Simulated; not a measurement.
Species: the rubidium ion Rb4+. Configuration: [Ar] 3d10 4s2 4p2 5s1 (not the ground configuration). Calculated with a radial shooting solver on a logarithmic mesh with Libxc functionals: scalar-relativistic Kohn-Sham, PBE, spin-polarised, spherical densities, point nucleus; open shells are filled with parallel spins first (spin-orbit coupling, left out, can overturn this in heavy ions).

Normalised radial functions P(r) = r R(r), r in bohr:

```
   r/bohr * 3d down (the largest magnitude, 1.38, reaches the edge; | marks zero)
 0.002716 *
  0.00415 *
 0.006291 *
 0.009537 *
  0.01457 *
  0.02209 *
  0.03376 |*
  0.05117 |  *
  0.07757 |      *
   0.1185 |                *
   0.1797 |                               *
   0.2724 |                                                *
   0.4162 |                                                      *
   0.6309 |                                          *
    0.964 |                    *
    1.461 |     *
    2.215 |*
    3.385 *
    5.131 *
    7.841 *
```

3d down: eigenvalue -163.19 eV, 0 radial nodes, <r> = 0.521 bohr, 90 % of the charge inside 0.845 bohr.

Timing: the calculation behind this took 0.22 s (wall time) on one thread (processor not recorded).
